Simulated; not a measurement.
The gradient vanishes at this geometry of C3H10Ge (drawn as C[CH2][GeH2][CH3]).

```xyz
14

C     -0.0806     1.3363    -1.6280
C     -0.6084     0.9161    -0.2623
Ge     0.6634    -0.1686     0.7858
C     -0.0773    -1.9326     1.1977
H      0.8245     1.9424    -1.5389
H     -0.8185     1.9270    -2.1787
H      0.1731     0.4704    -2.2451
H     -0.8726     1.7947     0.3317
H     -1.5257     0.3300    -0.3715
H      1.9673    -0.3377    -0.0273
H      1.0247     0.5487     2.1057
H     -0.3192    -2.4657     0.2766
H     -0.9890    -1.8318     1.7891
H      0.6384    -2.5291     1.7650
```
Charge 0, spin multiplicity 1.

### Question
A frequency calculation with PBE0/def2-TZVP, restricted as run follows. What does it show?

### Answer
First-order saddle, 62i cm⁻¹. Vibrational wavenumbers (cm⁻¹): 62i, 135, 153, 231, 250, 430, 559, 604, 617, 677, 743, 844 (the lowest ones). The lowest imaginary mode moves mainly H5, H7, H9, H8, H12. Stepping along it and relaxing lowers the energy by 4.92 kJ/mol: the bonds are kept (that point against this one: another conformation, C–C–Ge–C torsions 180° against 120°), and the point group is then Cs (minimum).
